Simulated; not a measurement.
Lv I, 116 electrons, occupied as [Rn] 5f14 6d9 7s2 7p5 (a chosen configuration; the ground configuration is not known).

Method: scalar-relativistic Kohn-Sham, LDA (Slater exchange, Perdew-Wang correlation), spin-polarised, spherical densities, finite nucleus; open shells are filled with parallel spins first (spin-orbit coupling, left out, can overturn this in heavy ions); Fermi nuclear charge, rms radius 6.12 fm (estimated from 0.836 A^(1/3) + 0.57 fm); computed with a radial shooting solver on a logarithmic mesh with Libxc functionals.

Energy parts (Ry):
| part | energy |
|---|---|
| total | -103239.5359 |
| kinetic | 141283.5269 |
| electron-nucleus | -279283.8110 |
| Hartree | 36173.6568 |
| exchange-correlation | -1412.9087 |

Orbitals (lengths in bohr, moments of r in powers of bohr):
orbital	occ.	eigenvalue (Ry)	<r^4>	<1/r>	<r>
1s up	1	-15570.45	4.928e-08	206.1	0.009139
1s down	1	-15570.45	4.928e-08	206.1	0.009139
2s up	1	-3229.203	5.836e-06	48.62	0.03844
2s down	1	-3229.198	5.836e-06	48.62	0.03844
2p up	3	-2360.404	7.703e-06	32.96	0.03967
2p down	3	-2360.399	7.703e-06	32.96	0.03967
3s up	1	-873.9590	0.0002101	17.11	0.1009
3s down	1	-873.9561	0.0002101	17.11	0.1009
3p up	3	-643.4212	0.0003328	12.92	0.1118
3p down	3	-643.4183	0.0003328	12.92	0.1118
3d up	5	-513.8111	0.0002726	11.54	0.1037
3d down	5	-513.8072	0.0002726	11.54	0.1037
4s up	1	-254.9977	0.003900	7.453	0.2151
4s down	1	-254.9931	0.003900	7.453	0.2151
4p up	3	-180.5276	0.006680	5.900	0.2448
4p down	3	-180.5232	0.006679	5.900	0.2448
4d up	5	-131.3383	0.008153	5.253	0.2531
4d down	5	-131.3335	0.008152	5.253	0.2531
4f up	7	-87.04103	0.007231	4.881	0.2393
4f down	7	-87.03640	0.007230	4.881	0.2393
5s up	1	-69.36038	0.05456	3.551	0.4214
5s down	1	-69.35156	0.05456	3.551	0.4214
5p up	3	-44.25164	0.1038	2.847	0.4927
5p down	3	-44.24300	0.1038	2.847	0.4927
5d up	5	-26.05801	0.1737	2.437	0.5531
5d down	5	-26.04833	0.1735	2.437	0.5530
6s up	1	-14.42012	0.8531	1.652	0.8402
6s down	1	-14.39228	0.8506	1.653	0.8396
5f up	7	-9.60747	0.3592	2.021	0.6398
5f down	7	-9.59328	0.3578	2.022	0.6394
6p up	3	-7.28626	2.113	1.270	1.046
6p down	3	-7.24311	2.106	1.271	1.045
6d up	5	-2.22460	7.317	0.9378	1.382
6d down	4	-2.17203	7.318	0.9386	1.382
7s up	1	-1.77430	24.52	0.6768	1.912
7s down	1	-1.72223	24.75	0.6759	1.915
7p up	3	-0.48146	142.2	0.4394	2.870
7p down	2	-0.44083	153.9	0.4338	2.911

The highest occupied level is 7p down at -5.998 eV. The density falls to 0.001 e/bohr^3 at r = 4.89 bohr. Spin moment in Bohr magnetons: 2. The electron density at the nucleus is 5.886e+07 e/bohr^3 (large components only). The spin density at the nucleus is -46.02 e/bohr^3 (1s -3.19, 2s -5.05, 3s 2.62, 4s 2.40, 5s -1.32, 6s -55.19, 7s 13.69).

Time and hardware: the calculation behind this needed 0.38 s of wall time on one thread (processor not recorded).
